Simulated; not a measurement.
Cr2+, configuration [Ne] 3s2 3p4 3d6 (not the ground configuration). All-electron calculation, non-relativistic Kohn-Sham, TASK exchange with Perdew-Wang LDA correlation, spin-polarised, spherical densities, point nucleus; open shells are filled with parallel spins first; meta-GGA in the generalised Kohn-Sham scheme. Program: a radial shooting solver on a logarithmic mesh with Libxc functionals.

Radial electron density D(r) = 4 pi r^2 rho(r):

```
   r/bohr * D(r) (the largest magnitude, 30.9, reaches the edge; | marks zero)
 0.007994 |        *
 0.009159 |          *
  0.01049 |             *
  0.01193 |                *
  0.01366 |                   *
  0.01565 |                       *
  0.01793 |                           *
  0.02038 |                                *
  0.02335 |                                    *
  0.02676 |                                         *
  0.03065 |                                            *
  0.03512 |                                               *
  0.03991 |                                                 *
  0.04573 |                                                  *
  0.05239 |                                                 *
  0.06002 |                                              *
  0.06877 |                                           *
  0.07816 |                                        *
  0.08955 |                                      *
   0.1026 |                                     *
   0.1175 |                                       *
   0.1347 |                                          *
    0.153 |                                               *
   0.1753 |                                                    *
   0.2009 |                                                      *
   0.2302 |                                                     *
   0.2637 |                                                *
   0.2997 |                                         *
   0.3433 |                                *
   0.3934 |                        *
   0.4507 |                   *
   0.5163 |                  *
   0.5868 |                   *
   0.6723 |                     *
   0.7703 |                      *
   0.8825 |                     *
    1.011 |                  *
    1.149 |              *
    1.317 |          *
    1.508 |      *
    1.728 |   *
    1.964 |  *
     2.25 |*
    2.578 |*
    2.953 *
    3.384 *
    3.846 *
    4.406 *
    5.048 *
    5.783 *
    6.626 *
```

D(r) has 3 maxima, at r = 0.0446, 0.209, 0.776 bohr, and minima at 0.100, 0.512 bohr, inside which lie 2.14, 10.73 electrons.

The calculation behind this took 0.1 s of wall time on one thread (processor not recorded).
